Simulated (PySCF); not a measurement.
# Broadened absorption spectrum of C2H6AlN

C2H6AlN.
SMILES: `CC#[N+][AlH3-]`

Computed with PySCF 2.14.0, density-fitted response routines, TDDFT B3LYP/def2-SVPD, vertical, gas phase, core orbitals frozen in the response. Geometry: PBE0-D3(BJ)/def2-SVP; no solvent, vibrations or thermal averaging.

Computed states:

```tsv
state	E (eV)	f
S1	4.90	0.0000
S2	4.96	0.0072
S3	4.97	0.0078
S4	5.29	0.218
S5	5.70	0.0060
S6	5.70	0.0061
S7	6.83	0.011
S8	6.83	0.012
S9	7.14	0.079
S10	7.14	0.079
```

Each state is given a Gaussian of 0.25 eV full width at half maximum, with ε(max) = 2.175×10⁸ f / Δν̃ (Δν̃ the width in cm⁻¹). The width is an assumption, not a result. The curve ends short of the highest state used, and states not computed would add to its high-energy end.

(1) What does the envelope look like, and where are its maxima?

(2) On this curve, what absorbance would a 10⁻³ mol/L sample give at 222 nm over a 1 cm path?

(3) Coming from long wavelengths, where does ε first pass 100 L mol⁻¹ cm⁻¹?

Answers

(1) 
λ (nm), ε (L mol⁻¹ cm⁻¹) and a bar:
```
    189.6         54 
    191.1         13 
    192.6          2 
    194.2          0 
    195.7          0 
    197.3          0 
    198.8          0 
    200.3          0 
    201.9          0 
    203.4          1 
    205.0          6 
    206.5         22 
    208.0         66 
    209.6        172 
    211.1        353 
    212.7        635 #
    214.2        936 #
    215.7       1189 ##
    217.3       1316 ##
    218.8       1277 ##
    220.4       1155 #
    221.9       1157 #
    223.4       1555 ##
    225.0       2800 ####
    226.5       5078 ######
    228.1       8830 ###########
    229.6      13290 #################
    231.2      18177 #######################
    232.7      21769 ############################
    234.2      23452 ##############################
    235.8      22701 #############################
    237.3      19924 #########################
    238.9      15689 ####################
    240.4      11531 ###############
    241.9       7948 ##########
    243.5       5159 #######
    245.0       3517 ####
    246.6       2559 ###
    248.1       2114 ###
    249.6       1867 ##
    251.2       1651 ##
    252.7       1422 ##
    254.3       1142 #
    255.8        872 #
    257.3        624 #
    258.9        407 #
    260.4        255 
    262.0        145 
    263.5         81 
    265.0         42 
    266.6         20 
    268.1          9 
    269.7          4 
    271.2          2 
    272.7          1 
    274.3          0
```

Maxima: 235 nm (5.29 eV), ε about 24000, made up of S4 (100%); 218 nm (5.70 eV), ε about 1300, made up of S5 (49%) and S6 (50%) (ε in L mol⁻¹ cm⁻¹; maxima over ε = 5, shares over 10%). At its high-energy end, 6.54 eV, the curve is still rising (ε about 55, from S7 and S8).

(2) 222 nm is 5.585 eV, where ε is about 1200 L mol⁻¹ cm⁻¹, so A = ε c l ≈ 1.2 (Beer–Lambert, with the gas-phase spectrum and the assumed width).

(3) At about 263 nm (4.72 eV), 0.18 eV below S1.

All these states lie below the vertical ionisation energy of 9.48 eV (ΔSCF).

Run time: the TDDFT B3LYP/def2-SVPD run behind this (10 atoms in its input) took 12 s on one thread of Intel Xeon 6975P-C, with a peak memory of 0.55 GiB. The host was shared, so the time is rough.
